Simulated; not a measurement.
Pr L, 10 electrons, occupied as 1s1 2s2 2p6 3d1 (not the ground configuration).

Calculated with a radial shooting solver on a logarithmic mesh with Libxc functionals: scalar-relativistic Kohn-Sham, MS2 meta-GGA, spin-unpolarised, spherical densities, finite nucleus; meta-GGA in the generalised Kohn-Sham scheme; Fermi nuclear charge, rms radius 4.8919 fm.

Energy parts (hartree):
total: -5195.1167
kinetic: 5545.4739
electron-nucleus: -11162.7060
Hartree: 504.2081
exchange-correlation: -82.0928

Orbitals (lengths in bohr, moments of r in powers of bohr; r(max) is where P^2 peaks; r(90%) holds 90 % of the orbital's charge):
orbital,occ.,eigenvalue (hartree),<r>,<1/r>,r(90%),r(max)
1s,1,-1697.330,0.02393,65.07,0.0431,0.01534
2s,2,-378.1154,0.09990,15.44,0.154,0.08544
2p,6,-354.2063,0.08718,14.57,0.141,0.06838
3s,0,-155.4308,0.2389,6.337,0.346,0.2274
3p,0,-148.0706,0.2307,6.071,0.341,0.2183
3d,1,-140.4190,0.2020,5.821,0.306,0.1720

The highest occupied level is 3d at -3821.0 eV. The configuration is held as typed, so some empty levels lie below it. The electron density at the nucleus is 2.39e+05 e/bohr^3 (large components only).

Timing: the calculation behind this took 0.04 s of wall time on one thread of Arm Neoverse V2. The host was shared, so the time is rough.
